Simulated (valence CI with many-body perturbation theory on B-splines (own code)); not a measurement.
# Level structure of Og⁷⁸⁺

Level of theory: valence CI with perturbative core correlation (CI+MBPT): four valence electrons over a frozen Dirac-Fock core [Kr], a basis of 7 s, 7 p, 8 d, 6 f, 4 g, 1 h functions for each j, with the one-electron correlation potential Σ1, the two-electron term Σ2, the three-electron term Σ3, Breit, model QED; selected CI, second order for the rest, scaled by the run's own slope (own B-spline code, finite nucleus).

The last digits are not significant, and no measured levels were compared; by estimate large intervals hold to a few tenths of a per cent, small ones and those within an open d or f shell to about a per cent. Excitations out of the core, of the other parity, are not computed and may begin above about 275 eV (a cautious bound); beyond it only levels of the ground parity were kept, without lifetimes. The start configuration was taken from a lighter ion of the sequence.

Levels 1 to 19 of 19, with energies above the lowest level, (4d3/2^4) J=0. "Leading %" is the weight of the configuration and term that name the level; weights of strongly mixed levels are sums over their largest components and can fall short. In the jj column 3d3/2^4 stands for four electrons in 3d with j = 3/2.

```tsv
No.	Configuration	Term	J	E (Ry)	Leading %	Leading jj	Second component
1	4d⁴	³P	0	0.000	62	4d3/2^4 (100 %)	21 % 4d⁴ ⁵D
2	4d⁴	⁵D	1	14.600	50	4d3/2^3 4d5/2 (100 %)	49 % 4d⁴ ³P
3	4d⁴	¹G	4	15.278	28	4d3/2^3 4d5/2 (100 %)	26 % 4d⁴ ³F
4	4d⁴	¹D	2	15.524	23	4d3/2^3 4d5/2 (100 %)	21 % 4d⁴ ³D
5	4d⁴	³F	3	15.672	33	4d3/2^3 4d5/2 (100 %)	20 % 4d⁴ ³G
6	4d⁴	⁵D	2	29.633	63	4d3/2^2 4d5/2^2 (100 %)	16 % 4d⁴ ³P
7	4d⁴	⁵D	0	29.700	68	4d3/2^2 4d5/2^2 (100 %)	26 % 4d⁴ ¹S
8	4d⁴	³H	4	29.882	41	4d3/2^2 4d5/2^2 (100 %)	29 % 4d⁴ ⁵D
9	4d⁴	⁵D	3	29.981	45	4d3/2^2 4d5/2^2 (100 %)	24 % 4d⁴ ³G
10	4d⁴	³H	5	30.163	65	4d3/2^2 4d5/2^2 (100 %)	35 % 4d⁴ ³G
11	4d⁴	¹I	6	30.347	58	4d3/2^2 4d5/2^2 (100 %)	42 % 4d⁴ ³H
12	4d⁴	³D	1	30.505	48	4d3/2^2 4d5/2^2 (100 %)	36 % 4d⁴ ³P
13	4d⁴	³F	3	30.582	45	4d3/2^2 4d5/2^2 (100 %)	27 % 4d⁴ ³G
14	4d⁴	³G	4	30.690	48	4d3/2^2 4d5/2^2 (100 %)	43 % 4d⁴ ¹G
15	4d⁴	³F	2	30.783	35	4d3/2^2 4d5/2^2 (100 %)	30 % 4d⁴ ³P
16	4d⁴	³F	2	31.473	57	4d3/2^2 4d5/2^2 (100 %)	26 % 4d⁴ ³P
17	4d⁴	³F	4	31.750	63	4d3/2^2 4d5/2^2 (100 %)	32 % 4d⁴ ¹G
18	4d⁴	¹D	2	32.535	58	4d3/2^2 4d5/2^2 (100 %)	20 % 4d⁴ ³P
19	4d⁴	¹S	0	33.547	65	4d3/2^2 4d5/2^2 (99 %)	34 % 4d⁴ ³P
```

The ionisation energy to 4d³ ²D3/2 of the next ion comes out as 6497.8 eV. All 19 levels together are meant to be complete up to 20.206 Ry.

Run time: the calculation behind this took 37 s of wall time on one thread of Intel Xeon at 2.3 GHz. The host was shared, so the time is rough.
